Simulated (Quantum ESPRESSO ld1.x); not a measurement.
Lr+, 102 electrons, occupied as [Rn] 5f14 7s1 6f1 (not the ground configuration). Method: scalar-relativistic Kohn-Sham, relativistic LDA (MacDonald-Vosko exchange, VWN5 correlation), spin-unpolarised, spherical densities, point nucleus; computed with ld1.x of Quantum ESPRESSO 7.5.

X-ray form factor f0, the Fourier transform of the density (f0(0) = 102):

| sin(theta)/lambda (1/angstrom) | f0 (electrons) |
|---|---|
| 0.05 | 100.191 |
| 0.1 | 97.118 |
| 0.15 | 93.150 |
| 0.2 | 88.528 |
| 0.25 | 83.677 |
| 0.3 | 78.867 |
| 0.4 | 70.001 |
| 0.5 | 62.539 |
| 0.6 | 56.418 |
| 0.8 | 47.128 |
| 1 | 40.413 |
| 1.25 | 34.137 |
| 1.5 | 29.133 |
| 2 | 21.332 |

The run behind this took 1.1 s on one thread (processor not recorded).
